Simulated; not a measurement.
**Question.** Name a neutral molecule of Al, C, O, Si and H with LUMO energy (PBE0/def2-TZVPP) between -1.55 and -1.25 eV and ideal-gas entropy at 298 K and 1 bar (rigid rotor, harmonic PBE0-D4/def2-TZVP) between 323 and 339 J/(mol·K) (PBE0-D4/def2-TZVP geometry).

**Answer.** `[AlH2][CH]1O[SiH2]1` (-1.41 eV, 324 J/(mol·K)). Other molecules can fit too; these were computed, each in one conformer that needn't be the lowest.

Wall times of runs on this molecule (9 atoms): PBE0-D4/def2-TZVPP single point, 3.8 s; PBE0-D4/def2-TZVP vibrational analysis, 2.5 min. They ran on 2 threads of Arm Neoverse V1. The hosts were shared, and the program was a development build.
